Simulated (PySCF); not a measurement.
C₄H₉Cl₃Sn, charge +1, doublet, geometry from GFN2-xTB (such geometries of metal compounds can be far from the true shape) (a state made from the parent by changing its charge; the spin is typed, not shown lowest) (all electrons, no relativity). Base run: HF/3-21G run with PySCF.

Geometry (Å):
```xyz
17

C     -4.4294    -0.2825    -0.2885
C     -2.9936    -0.3865    -0.7768
C     -2.2506    -1.5658    -0.1607
C     -0.9163    -1.8534    -0.6608
Sn     0.7101     0.0457     0.0570
Cl     0.4229     1.6641    -1.6136
Cl    -0.1827     0.7748     2.0965
Cl     2.9397    -0.5973     0.2656
H     -5.0267    -1.1237    -0.6336
H     -4.8888     0.6230    -0.6748
H     -4.4723    -0.2499     0.7970
H     -2.4594     0.5300    -0.4907
H     -2.9726    -0.4480    -1.8669
H     -2.2884    -1.5355     0.9350
H     -2.8237    -2.4798    -0.4182
H     -0.3590    -2.6501    -0.1819
H     -0.7342    -1.7268    -1.7221
```
Charge +1, spin multiplicity 2.
Orbitals are unrestricted.
All else is at PySCF's defaults.
Base energy -7523.83580 Eh.

Variants of this job, named by their change:

```json
[
 {"change": "base", "ΔE vs base (kcal/mol)": "0.000", "<S^2>": "0.761", "SCF cycles": "14", "outcome": "converged"},
 {"change": "charge = 0; multiplicity = 1", "ΔE vs base (kcal/mol)": "-204.0", "<S^2>": "0.000", "SCF cycles": "11", "outcome": "converged"},
 {"change": "charge = 2; multiplicity = 3; reference = restricted open-shell", "ΔE vs base (kcal/mol)": "-", "<S^2>": "-", "SCF cycles": "50", "outcome": "not converged"},
 {"change": "reference = restricted open-shell", "ΔE vs base (kcal/mol)": "1.32", "<S^2>": "0.750", "SCF cycles": "12", "outcome": "converged"},
 {"change": "charge = 1; multiplicity = 4", "ΔE vs base (kcal/mol)": "98.1", "<S^2>": "3.779", "SCF cycles": "29", "outcome": "converged"},
 {"change": "charge = 1; multiplicity = 6", "ΔE vs base (kcal/mol)": "-", "<S^2>": "-", "SCF cycles": "50", "outcome": "not converged"},
 {"change": "charge = 2; multiplicity = 1", "ΔE vs base (kcal/mol)": "353.8", "<S^2>": "0.000", "SCF cycles": "13", "outcome": "converged"},
 {"change": "charge = 2; multiplicity = 3", "ΔE vs base (kcal/mol)": "-", "<S^2>": "-", "SCF cycles": "50", "outcome": "not converged"},
 {"change": "charge = 1; multiplicity = 6; reference = restricted open-shell", "ΔE vs base (kcal/mol)": "-", "<S^2>": "-", "SCF cycles": "50", "outcome": "not converged"},
 {"change": "charge = 3; multiplicity = 2", "ΔE vs base (kcal/mol)": "-", "<S^2>": "-", "SCF cycles": "50", "outcome": "not converged"}
]
```

Open shells are given as the SCF converged; they aren't shown to be the lowest states, and a large step between rows can be another state.

All states are at the same geometry, so the differences are vertical. Another spin state of an ion may lie lower. Anions depend strongly on diffuse functions, and one that lies above the neutral species isn't bound at this level. A row whose <S^2> is well above S(S+1) is a mixture of spin states.
